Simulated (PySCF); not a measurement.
GaH₂, charge -1, multiplicity 1. Atoms are numbered in the order given.

```xyz
3

Ga     0.0000     0.0000    -0.0718
H      0.0000     1.2356     1.1124
H      0.0000    -1.2356     1.1124
```
Charge -1, spin multiplicity 1.

Coordinates come from a PBE0-D3(BJ)/def2-TZVPD optimisation.

All values below come from PBE/def2-TZVPD run with PySCF.

Mulliken values depend strongly on the basis, most of all with diffuse functions as here. ESP charges are fitted to the potential on shells at 1.4 to 2.0 van der Waals radii. Atomic charges (e):

| atom | IAO | Mulliken | meta-Löwdin | ESP fit |
|---|---|---|---|---|
| Ga1 | -0.61 | -0.91 | (withheld) | -0.68 |
| H2 | -0.19 | -0.04 | (withheld) | -0.16 |
| H3 | -0.19 | -0.04 | (withheld) | -0.16 |

### Question
Complete the blanks. (An estimate is asked for; the answer gives what the named calculation found.)

### Answer

- Ga1, meta-Löwdin: -0.67
- H2, meta-Löwdin: -0.16
- H3, meta-Löwdin: -0.16
